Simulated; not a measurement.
Relaxation path of [Li(OH)]+ (multiplicity 4). Level of theory: r2SCAN/def2-TZVP, unrestricted.

```xyz
3

Li    -0.8228    -0.7088    -0.7238
O      0.0685     0.0843     0.1152
H      0.7543     0.6244     0.6086
```
Charge +1, spin multiplicity 4.

Energy above the end point at the optimiser's evaluations (trial steps that it rejected included):

(evaluation, kcal/mol): (1, 131.45); (2, 77.42); (3, 38.86); (4, 18.15); (5, 7.77); (6, 3.09); (7, 0.99); (8, 0.23); (9, 0.03); (10, 0.01); (11, 0.00); (12, 0.00); (13, 0.00); (14, 0.00)

Distances along the way (Å):

| evaluation | O2–H3 |
|---|---|
| 1 | 1.00 |
| 3 | 1.41 |
| 6 | 2.13 |
| 8 | 2.66 |
| 11 | 3.04 |
| 14 | 3.02 |

Outcome: it ends as a complex of LiO + H (closest contact O2···H3 3.0 Å, total charge +1); minimum of the loosely bound pieces (C∞v). Which piece holds the charge and spin is not read from the run. Distances between the pieces and their soft modes are only loosely converged. At this level the state lies 119.8 kcal/mol above the end found at multiplicity 2. <S²> = 3.76.
